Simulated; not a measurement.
Reactions of `C[SiH2]CF`.

Isolated molecules relaxed with PBE0-D4/def2-TZVP; ΔE leaves out vibrations. CCSD(T)/CBS is the MP2 limit (def2-TZVPP, def2-QZVPP) plus CCSD(T) − MP2 in def2-TZVPP, frozen cores. This one scheme is used for every species. Functionals use def2-TZVPP. For Se outer-core shells are correlated without core-valence functions, which leaves a few kJ/mol of doubt a bond. Scalar relativity is left out up to krypton. Each species was taken in one conformer, which may not be the lowest.

```csv
reaction,CCSD(T)/CBS(def2) (eV)
`C[SiH2]CF` + `O[SiH2]C[SiH2]O` → `O[SiH2][SiH2]CF` + `CC[SiH2]O`,0.94
`C[SiH2]CF` + `OB(O)S` → `C[SiH2]SB(O)O` + fluoromethane,?
`C[SiH2]CF` + silanol → `FC[SiH2]O[SiH3]` + CH₄,-1.21
`C[SiH2]CF` + `C[Se]C#N` → `N#C[SiH2]CF` + dimethyl selenide,-0.21
`C[SiH2]CF` + `[SiH3]SS` → `CSS[SiH3]` + `FC[SiH3]`,?
`C[SiH2]CF` + `OC(F)(F)F` → `C[SiH2]OC(F)(F)F` + fluoromethane,-1.20
`C[SiH2]CF` + `C=CC1CC1` → `C[SiH2]C1CC1` + `C=CCF`,-0.19
`C[SiH2]CF` + `C=C[SiH3]` → `C=C([SiH3])CF` + `C[SiH3]`,0.03
`C[SiH2]CF` + `CCCCl` → `FC[SiH3]` + `CCC(C)Cl`,?
`C[SiH2]CF` + `C=[CH][AlH][F]` → `C[SiH2][AlH][F]` + `C=CCF`,0.17
```

(1) Fill in the missing values. (An estimate is asked.)

Largest T1 diagnostic: 0.013, for `N#C[SiH2]CF`.

Results:

(1) Computed: `C[SiH2]CF` + `OB(O)S` → `C[SiH2]SB(O)O` + fluoromethane: -0.95 eV; `C[SiH2]CF` + `[SiH3]SS` → `CSS[SiH3]` + `FC[SiH3]`: +0.41 eV; `C[SiH2]CF` + `CCCCl` → `FC[SiH3]` + `CCC(C)Cl`: +0.33 eV.

Wall-clock times of runs on species here (5 to 15 atoms): PBE0-D4/def2-TZVPP single point (28 runs), 0.25 to 12 s each on 2 to 4 threads, plus one NVIDIA H100 GPU for 3 of the runs; PBE0-D4/def2-TZVP vibrational analysis (21 runs), 1.7 s to 3.3 min each on 2 to 4 threads. They ran on various AMD EPYC, Arm Neoverse and Intel Xeon processors (where recorded). Some hosts and some GPUs were shared, so the times are rough. The program was a development build.
